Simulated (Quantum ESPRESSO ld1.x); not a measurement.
Species: the gadolinium ion Gd14+. Configuration: [Kr] 4d10 4f2 5s2 (the NIST ground configuration). All-electron calculation, scalar-relativistic Kohn-Sham, LDA (Slater exchange, Perdew-Wang correlation), spin-polarised, spherical densities, point nucleus; open shells are filled with parallel spins first. Program: ld1.x of Quantum ESPRESSO 7.5.

Unscreened Slater integrals over Kohn-Sham orbitals (cm^-1). They are taken over the spin-up orbitals.

F0(5s,5s): 179780
F0(5s,4f): 212520
G3(5s,4f): 30342
F0(5s,4d): 215460
G2(5s,4d): 25271
F0(5s,4p): 217640
G1(5s,4p): 19976
F0(4f,4f): 310350
F2(4f,4f): 157980
F4(4f,4f): 101500
F6(4f,4f): 73744
F0(4f,4d): 317270
F2(4f,4d): 159040
F4(4f,4d): 103410
G1(4f,4d): 183040
G3(4f,4d): 118830
G5(4f,4d): 85168
F0(4f,4p): 325590
F2(4f,4p): 165310
G2(4f,4p): 144120
G4(4f,4p): 101230
F0(4d,4d): 327810
F2(4d,4d): 167610
F4(4d,4d): 112890
F0(4d,4p): 336300
F2(4d,4p): 173310
G1(4d,4p): 219540
G3(4d,4p): 138350
F0(4p,4p): 345980
F2(4p,4p): 181530

Derived for the open shells (J is the average intra-shell exchange parameter used in DFT+U). 4f: F4/F2 = 0.642, F6/F2 = 0.467, J = (286 F2 + 195 F4 + 250 F6)/6435 = 12960 cm^-1.

Cost: the run behind this took 1.5 s on one thread (processor not recorded).
